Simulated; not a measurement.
A nudged elastic band was laid between two geometries of C$_{2}$H$_{8}$SSi$_{2}$ (13 atoms, charge 0, multiplicity 1).

The calculation used RHF/cc-pVDZ.

```json
{
 "movable images": "5",
 "climbing image": "yes",
 "spring": "5.0 eV/Å²",
 "optimiser": "quadratic models (default)",
 "start path": "through a guess of the saddle point",
 "force threshold": "0.05 eV/Å",
 "iteration limit": "60",
 "end points": "relaxed"
}
```

First end point:

```xyz
13
Properties=species:S:1:pos:R:3
C -0.728 -0.484 1.642
Si -0.513 -0.239 -0.217
Si 1.734 -0.578 -0.928
C -1.026 1.527 -0.749
S -1.209 2.780 0.252
H -0.457 -1.506 1.920
H -0.097 0.209 2.200
H -1.766 -0.309 1.934
H -1.390 -1.174 -0.982
H 2.650 0.339 -0.195
H 2.145 -1.983 -0.657
H 1.860 -0.317 -2.389
H -1.183 1.700 -1.817
```

Last end point:

```xyz
13
Properties=species:S:1:pos:R:3
C -0.791 -0.571 1.591
Si -0.490 -0.239 -0.252
Si 1.788 -0.481 -0.872
C -1.100 1.537 -0.647
S -0.150 2.739 -1.156
H -0.506 -1.595 1.845
H -0.204 0.111 2.211
H -1.847 -0.442 1.843
H -1.348 -1.161 -1.056
H 2.659 0.405 -0.057
H 2.186 -1.895 -0.612
H 1.985 -0.194 -2.317
H -2.162 1.752 -0.506
```

(1) What changes between the two ends?

(2) Give the energies along the band, and the barrier.

(3) What is the geometry of the highest image?

Results:

(1) No bond is made or broken. The dihedral Si3–Si2–C4–H13 goes from 71 to 174°.

(2) It converged. The highest image is number 4 of 0 to 6, 2.8 kJ/mol above the first end and 1.2 kJ/mol above the last; the last end lies 1.6 kJ/mol above the first. A vibrational analysis at the climbing image gives one clearly imaginary mode, 47i cm⁻¹: a first-order saddle point.

```csv
image,path coordinate (Å),energy (kJ/mol),dihedral Si3–Si2–C4–H13 (°)
0,0.00,0.0,71
1,0.44,0.5,86
2,0.89,1.6,103
3,1.33,2.6,120
4,1.77,2.8,137
5,2.30,2.1,156
6,2.82,1.6,174
```

(3) 
```xyz
13
Properties=species:S:1:pos:R:3
C -0.770 -0.515 1.611
Si -0.501 -0.259 -0.248
Si 1.771 -0.517 -0.889
C -1.105 1.503 -0.715
S -0.235 2.837 -0.445
H -0.463 -1.522 1.904
H -0.183 0.206 2.184
H -1.823 -0.390 1.873
H -1.349 -1.225 -1.009
H 2.664 0.344 -0.071
H 2.168 -1.940 -0.688
H 1.938 -0.177 -2.328
H -2.093 1.620 -1.165
```

Time of the run: 3.5 min on 2 threads of Arm Neoverse V1 (shared host), peak memory 0.31 GiB.
